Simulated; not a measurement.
## Isomers

Structures of CH₅BOSi, closed shell, relaxed at PBE0-D4/def2-TZVP (vibrations not checked; lower isomers may exist, and structures with a doubtful reference or unclear bonds are left out). Computed with an electronic-structure code (basis: def2-TZVPP); correlated methods freeze the cores. B3LYP uses VWN-RPA correlation.

(1) Rank them by CCSD(T) energy, lowest first, and give each one's height above the lowest. Links in brackets join atoms within 1.22 times the sum of their covalent radii (1.1 for two metals). (Judge from chemistry; the value comes from the calculation.)
A.
CH₅BOSi ([BH2][Si]([CH2])[OH])
```
9
angstrom
B 0.1814 1.6836 -0.6453
Si 0.0131 -0.0069 0.3354
C -0.2048 -1.4843 -0.5038
O 0.0937 0.0897 1.9708
H 0.1237 1.6172 -1.8360
H 0.3352 2.7423 -0.1191
H -0.3092 -2.4775 -0.0816
H -0.2461 -1.4367 -1.5875
H 0.0130 -0.7273 2.4671
```
B.
CH₅BOSi ([OH][SiH]1[BH][CH2]1)
```
9
angstrom
C -0.4588 0.2830 -0.8454
B 0.2131 1.0600 0.2112
Si 0.5955 -0.7189 0.6704
O 0.0570 -1.5549 1.9736
H -0.0165 -0.5379 -1.4215
H -1.4218 0.5563 -1.2758
H -0.1313 2.0620 0.7484
H 1.3025 -1.7309 -0.1371
H -0.3997 -1.0554 2.6539
```
C.
CH₅BOSi ([OH][B]1[CH2][SiH2]1)
```
9
angstrom
B -0.4728 0.2340 -0.6454
O -1.0799 0.9245 -1.6178
C 0.8952 0.1534 0.0764
Si -0.4920 -0.8188 0.9895
H -0.4802 1.5111 -2.0934
H 1.5980 -0.5719 -0.3429
H 1.4158 1.0338 0.4516
H -0.2345 -2.2765 1.0740
H -1.0105 -0.2664 2.2658
```
D.
CH₅BOSi ([CH2][B][O][SiH3])
```
9
angstrom
C -2.0540 0.8949 -0.2739
B -0.8757 0.1827 -0.4291
O 0.2304 -0.4926 -0.5865
Si 1.6532 -0.6928 0.2637
H -2.9120 0.4761 0.2377
H -2.1708 1.8985 -0.6643
H 1.5991 0.1136 1.5052
H 2.7523 -0.2450 -0.6191
H 1.7773 -2.1354 0.5663
```

(2) Do PBE-D4, r2SCAN-D4, PBE0-D4, B3LYP-D4, wB97M-V, HF, MP2 give the same order? (Judge from chemistry; the calculation decides.)

The T1 diagnostic stays at or below 0.019. The restricted Hartree–Fock reference is unstable towards an unrestricted one at one or more of these structures.

For scale, one of the runs: CCSD(T)/def2-TZVPP, 205 basis functions, launched by `dft run in.yaml --threads 2 --pin off --events-out ev --progress --plain --max-ram 4352MiB`. Time: 87 s of wall clock on 2 CPU threads of an Arm Neoverse V1; the host was shared. Peak host memory: 2.6 GiB.

## Answers

(1) The calculation gives: D (0.00 kcal/mol), C (22.04 kcal/mol), B (26.13 kcal/mol), A (35.57 kcal/mol). Heights count from the lowest.

(2) The calculation gives: All do.
